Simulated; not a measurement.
Reactions of C3H6ClN (`CN=CCCl`).

Calculated with an electronic-structure code (gas phase, PBE0-D4/def2-TZVP geometries, no zero-point term in ΔE). CBS: MP2 limit from def2 TZ/QZ plus the TZ coupled-cluster correction, frozen cores. This one scheme is used for every species. Double bonds are as drawn, so ΔE can hold a change between cis and trans. DFT in def2-TZVPP. def2 core potentials past Kr. For Mo outer-core shells are correlated without core-valence functions, which leaves a few kJ/mol of doubt a bond. Scalar relativity is left out up to krypton. Each species was taken in one conformer, which may not be the lowest.

```tsv
reaction	ωB97M-V (kJ/mol)	B2PLYP (kJ/mol)	CCSD(T)/CBS(def2) (kJ/mol)
`C/N=C\CCl` + CH₃NH₂ → `C/N=C/NC` + `CCl`	-52	-54	-45
`C/N=C\CCl` + H₂O → `C/N=C/O` + `CCl`	-32	-34	-19
`C/N=C\CCl` + `[CH3][ZnH]` → `[CH3][Zn][CH2]Cl` + `C=NC`	-17	-20	-23
`C/N=C\CCl` + `[SiH]S` → `CS[SiH]` + `N=CCCl`	-28	-26	-29
`C/N=C\CCl` + CH₄ → `CCCl` + `C=NC`	4	4	3
`C/N=C\CCl` + `C[N]=[Mo](=[O])([OH])[F]` → `C[N]=[Mo](=[O])([F])[O]C` + `N=CCCl`	10	8	10
```

Largest T1 diagnostic: 0.022, for `C[N]=[Mo](=[O])([OH])[F]`.

Wall times of runs on species here: PBE0-D4/def2-TZVP vibrational analysis (14 runs), 0.8 s to 3.6 min each. They ran on 2 to 8 threads of various AMD EPYC, Arm Neoverse and Intel Xeon processors (where recorded), plus one NVIDIA H100 GPU for one of the runs. Some shared hosts and GPUs; development build.
